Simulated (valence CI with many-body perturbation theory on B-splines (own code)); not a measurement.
# Ra⁷⁺ in brief

Method: valence CI with perturbative core correlation (CI+MBPT): three valence electrons over a frozen Dirac-Fock core [Xe] 4f14 5d10, a basis of 9 s, 9 p, 8 d, 6 f, 3 g, 1 h functions for each j, with the one-electron correlation potential Σ1, the two-electron term Σ2, the three-electron term Σ3, Breit, model QED; selected CI, second order for the rest, scaled by the run's own slope (own B-spline code, finite nucleus).

No measured spectrum was set against this ion. As an estimate, levels hold to about 250 cm⁻¹ or 0.2 % of their energy and the worst to 1 %, as in measured heavy ions of charge 2 to 7; those with d or f electrons hold less well. The list stops below the first excitations out of the core.

Levels are named by their leading jj configuration (3d3/2^4 stands for four electrons in 3d with j = 3/2), which in mixed levels can hold well under half, so a name can repeat and another be missing.

Rates and lifetimes use the calculated energies. Strong lines usually hold to 10 to 20 %, long lifetimes can be off by a factor of two.

Question: What is the ground level?

Answer: (6s^2 6p1/2) J=1/2, composition 99 % 6s²6p ²P°, g = 0.665.

Question: Among levels below 379500 cm⁻¹, which E1 lines absorb most strongly from the ground level?

Answer: to (6s^2 6d3/2) J=3/2 at 39.35 nm, f = 1.47; to (6s 6p1/2 6p3/2) J=1/2 at 47.40 nm, f = 0.653; to (6s 6p1/2 6p3/2) J=3/2 at 49.02 nm, f = 0.459.

Question: How well does LS coupling describe the low levels?

Answer: Among the lowest 20 levels the leading LS term, summed over configurations, holds 76 % on average. For single configurations the figures are 73 % in LS and 85 % in jj coupling. Terms mix most in the J = 7/2 level at 317780 cm⁻¹, where the leading one holds 37 %.

Question: Where does the other parity begin?

Answer: At (6s 6p1/2^2) J=1/2, 128610 cm⁻¹.

Question: Name the longest-lived excited levels whose lifetime is computed, and their main decay.

Answer: (5f7/2 6s 6p3/2) J=11/2 at 375420 cm⁻¹ lives 489 μs, mostly by M1 to (5f7/2 6s 6p1/2) J=9/2; (6s^2 6p3/2) J=3/2 at 64532 cm⁻¹ lives 381 μs, mostly by M1 to (6s^2 6p1/2) J=1/2; (5f7/2 6s^2) J=7/2 at 199500 cm⁻¹ lives 11.2 μs, mostly by E1 to (6s 6p1/2 6p3/2) J=5/2.

Question: What is the ionisation energy?

Answer: 97.361 eV; NIST lists 97 ± 2.1 eV (theoretical).

Run time: the calculation behind this took 1.8 min of wall time on one thread of Arm Neoverse V1. The host was shared, so the time is rough.
